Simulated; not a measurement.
Calculated with an electronic-structure code (gas phase, PBE0-D4/def2-TZVP geometries, no zero-point term in ΔE). CCSD(T)/CBS adds triple-zeta CCSD(T) − MP2 to the extrapolated MP2 energy (def2 sets, frozen cores). DFT in def2-TZVPP. One conformer a species, not always the lowest.

`FCB(Cl)O[SiH3]` + acetic acid → `CC(=O)O[SiH3]` + `OB(Cl)CF`  (ligand exchange at the Si–O bond)

```tsv
species	B2PLYP energy (Eh)
`FCB(Cl)O[SiH3]`	-990.56339
`CC(=O)O`	-229.02108
`CC(=O)O[SiH3]`	-519.63188
`OB(Cl)CF`	-699.94509
```

(1) Work out ΔE.

Largest T1 diagnostic among the species: 0.015.

Results:

(1) ΔE = (-519.63188) + (-699.94509) − (-990.56339) − (-229.02108) = 0.00750 Eh = +4.7 kcal/mol. CCSD(T)/CBS gives +4.6 kcal/mol.

In def2-TZVPP, CCSD(T) changes the Hartree–Fock value by −1.9 kcal/mol (the triples alone add −0.3 kcal/mol) and MP2 changes it by −1.7 kcal/mol.

Wall times of runs on species here: CCSD(T)/def2-TZVPP single point (4 runs), 15 s to 3.9 min each. They ran on 2 to 4 threads of Arm Neoverse V2 (where recorded). Some shared hosts; development build.
